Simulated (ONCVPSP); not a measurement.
## Scattering properties, ONCV potential for Ho

Ho (Z = 67), optimised norm-conserving Vanderbilt (ONCV), made with ONCVPSP 4.0.1 (PBE, scalar-relativistic). Core [Kr] 4d10 4f10, reference 5s2 5p6 5d2 6s1. Waves: 5s+6s: rc 2.45 bohr, ncon 4, nbas 7, qcut 4.2 1/bohr, 2 projectors; 5p: rc 2.35 bohr, ncon 3, nbas 7, qcut 6 1/bohr, 1 projector; 5d: rc 2.65 bohr, ncon 5, nbas 9, qcut 6 1/bohr, 2 projectors, debl 0.5 Ha. Local part: polynomial inside 1.65 bohr (lpopt 2, dvloc0 0 Ha). Core correction: Teter function fitted to the true core (icmod 2), fcfact 0.6.

The phase is arctan(r·R′/R) of the radial function R(r), unwrapped; energies in Ha, scanned from -3 to 5 Ha. A pole is an energy at which the radial function vanishes at the test radius. The pseudo phase is shifted by a multiple of π to meet the all-electron one at the reference energy, and phase errors are pseudo minus all-electron; the curves can meet again beyond the range given. Levels narrower than the energy grid can be missing from the lists of poles.

Question: For each channel, where are the poles, and over which energies does the pseudopotential scatter like the atom?

Answer:

```tsv
channel	radius (bohr)	reference energy (Ha)	poles, all-electron	poles, pseudo	unbroken range about the reference energy with phases within 0.05 rad	phase error 1 Ha above the reference energy (rad)
s	2.49	-0.15	-1.89, 2.16	-1.89, 2.24	below 3.7	+0.003
p	2.39	-1.03	-0.80, 3.53	-0.83, 1.74	-1.2 to -0.7	-1.104
d	2.69	-0.06	0.43, 3.69	0.43, 3.66	the whole range	-0.000
```

Phases in the p channel:

| E (Ha) | all-electron | pseudo |
| --- | --- | --- |
| -2.98 | 1.329 | 1.315 |
| -2.54 | 1.290 | 1.268 |
| -2.10 | 1.219 | 1.181 |
| -1.66 | 1.031 | 0.942 |
| -1.22 | -0.549 | -0.655 |
| -0.78 | -1.584 | -1.619 |
| -0.34 | -1.781 | -2.039 |
| 0.10 | -1.964 | -3.639 |
| 0.54 | -2.354 | -4.417 |
| 0.98 | -3.465 | -4.590 |
| 1.42 | -4.222 | -4.672 |
| 1.86 | -4.460 | -4.726 |
| 2.30 | -4.570 | -4.770 |
| 2.74 | -4.635 | -4.814 |
| 3.18 | -4.682 | -4.867 |
| 3.62 | -4.720 | -4.945 |
| 4.06 | -4.757 | -5.097 |
| 4.50 | -4.798 | -5.581 |
| 4.94 | -4.851 | -6.974 |

The ONCVPSP run behind this needed 5.5 s of wall time on one thread (processor not recorded).
